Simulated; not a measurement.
Basis sets compared for Cu(IH)(SMe) (C4H7CuN2S). The state is a singlet with charge 0. Geometry r2SCAN-D4/def2-SVP. The program on 4 threads of Arm Neoverse V2 on a shared host; times are rough, and most runs start from earlier orbitals.

| atom | x (Å) | y (Å) | z (Å) |
| --- | --- | --- | --- |
| C1 | -0.507 | 0.586 | 0.458 |
| C2 | -1.616 | 2.569 | 0.177 |
| C3 | -2.558 | 1.599 | 0.352 |
| C4 | 2.652 | -2.751 | -0.844 |
| Cu5 | 0.845 | -0.696 | 0.619 |
| N6 | -0.394 | 1.927 | 0.245 |
| N7 | -1.859 | 0.418 | 0.518 |
| S8 | 2.401 | -2.154 | 0.875 |
| H9 | 0.509 | 2.379 | 0.154 |
| H10 | -1.717 | 3.639 | 0.013 |
| H11 | -3.644 | 1.655 | 0.372 |
| H12 | -2.278 | -0.492 | 0.674 |
| H13 | 1.745 | -3.216 | -1.263 |
| H14 | 3.444 | -3.516 | -0.828 |
| H15 | 2.978 | -1.947 | -1.523 |

Binding counts from free atoms (C triplet, Cu doublet, N quartet, S triplet, H doublet) in the same basis, without a counterpoise term.

```json
{"level": "PBE-D4/def2-SVP", "functions": "168", "energy (Eh)": "-2303.6083", "HOMO (eV)": "-3.26", "LUMO (eV)": "-1.31", "binding per atom (eV)": "4.36", "wall time": "2.2 s"}
{"level": "PBE0-D4/def2-SVP", "functions": "168", "energy (Eh)": "-2303.6584", "HOMO (eV)": "-4.37", "LUMO (eV)": "-0.41", "binding per atom (eV)": "4.22", "wall time": "3 s"}
```

Question: Estimate the rows for PBE-D4/def2-TZVP (with forces), PBE0-D4/def2-TZVP.

Answer: 
| level | functions | energy (Eh) | HOMO (eV) | LUMO (eV) | binding per atom (eV) | wall time |
| --- | --- | --- | --- | --- | --- | --- |
| PBE-D4/def2-TZVP (with forces) | 310 | -2304.2917 | -3.64 | -1.57 | 4.29 | 5.5 s |
| PBE0-D4/def2-TZVP | 310 | -2304.3271 | -4.71 | -0.64 | 4.16 | 9 s |
